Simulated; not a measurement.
Consider the formal exchange of groups at a B–S bond: `CB(O)SCO` + `CCN` → `CB(C)O` + `NCSCO`.

Calculated with an electronic-structure code (gas phase, PBE0-D4/def2-TZVP geometries, no zero-point term in ΔE). CCSD(T)/CBS adds triple-zeta CCSD(T) − MP2 to the extrapolated MP2 energy (def2 sets, frozen cores). DFT in def2-TZVPP. B3LYP here is the variant with VWN-RPA as its local correlation; programs differ in this. Each species was taken in one conformer, which may not be the lowest.

`CB(O)SCO`:

Cartesian coordinates in Å:
```
C 0.730 1.218 0.578
B 0.684 0.533 -0.832
O 1.294 1.170 -1.868
S -0.104 -1.071 -1.183
C -0.828 -1.554 0.420
O -2.144 -1.138 0.603
H -0.223 1.204 1.112
H 1.053 2.257 0.484
H 1.454 0.707 1.223
H 1.258 0.699 -2.705
H -0.839 -2.644 0.428
H -0.158 -1.201 1.209
H -2.177 -0.179 0.531
```

`CCN`:

```xyz
10

C     0.606   -0.579   -0.670
C     0.175    0.105    0.619
N    -1.087    0.825    0.561
H     1.561   -1.098   -0.548
H     0.720    0.148   -1.479
H    -0.138   -1.317   -0.987
H     0.949    0.812    0.936
H     0.101   -0.636    1.422
H    -1.838    0.197    0.299
H    -1.049    1.543   -0.152
```

`CB(C)O`:

Cartesian coordinates in Å:
```
C 0.704 -1.298 -0.222
B 0.118 0.153 -0.343
C -0.788 0.784 0.782
O 0.426 0.850 -1.473
H 1.129 -1.664 -1.158
H 1.502 -1.306 0.531
H -0.045 -2.012 0.132
H -0.969 1.858 0.671
H -1.764 0.286 0.780
H -0.370 0.611 1.778
H 0.058 1.737 -1.477
```

`NCSCO`:

```xyz
12

N    -0.068   -0.922    2.169
C    -0.454   -0.392    0.899
S     0.838   -0.587   -0.399
C     0.099    0.403   -1.712
O     0.043    1.776   -1.442
H     0.128   -1.913    2.118
H     0.756   -0.458    2.529
H    -1.356   -0.899    0.549
H    -0.668    0.673    0.986
H     0.684    0.175   -2.611
H    -0.930    0.079   -1.881
H     0.929    2.065   -1.204
```

```tsv
level	ΔE (kJ/mol)	difference from CCSD(T)/CBS
PBE-D4	55.0	-2.5
B3LYP-D4	54.4	-3.1
ωB97X-V	56.0	-1.5
B3LYP	51.7	-5.8
HF/def2-TZVPP	55.2	-2.3
SCS-MP2/def2-TZVPP	59.1	1.6
CCSD/def2-TZVPP	58.4	0.9
CCSD(T)/def2-TZVPP	59.4	1.9
HF/CBS(def2)	54.6	-2.9
MP2/CBS(def2)	58.8	1.3
CCSD(T)/CBS	57.5	0
```

Largest T1 diagnostic among the species: 0.012.

In def2-TZVPP, CCSD(T) changes the Hartree–Fock value by +4.2 kJ/mol (the triples alone add +1.0 kJ/mol) and MP2 changes it by +5.5 kJ/mol.

CCSD(T)/CBS has its own doubt, a few kJ/mol and more with outer-core shells, so smaller differences from it don't rank the levels.

Wall-clock times of runs on species here (10 to 13 atoms): PBE-D4/def2-TZVPP single point (4 runs), 1.2 to 7.5 s each on 2 to 4 threads, plus one NVIDIA H100 GPU for one of the runs; B3LYP-D4/def2-TZVPP single point (4 runs), 1.6 to 11 s each on 2 to 4 threads, plus one NVIDIA H100 GPU for one of the runs; PBE0-D4/def2-TZVP relaxation (4 runs), 7.5 to 55 s each on 2 to 4 threads, plus one NVIDIA H100 GPU for one of the runs; PBE0-D4/def2-TZVP vibrational analysis (2 runs), 47 s to 3.3 min each on 2 threads. They ran on AMD EPYC 7R13 or Arm Neoverse V1 (where recorded). Some hosts and some GPUs were shared, and the program was a development build.
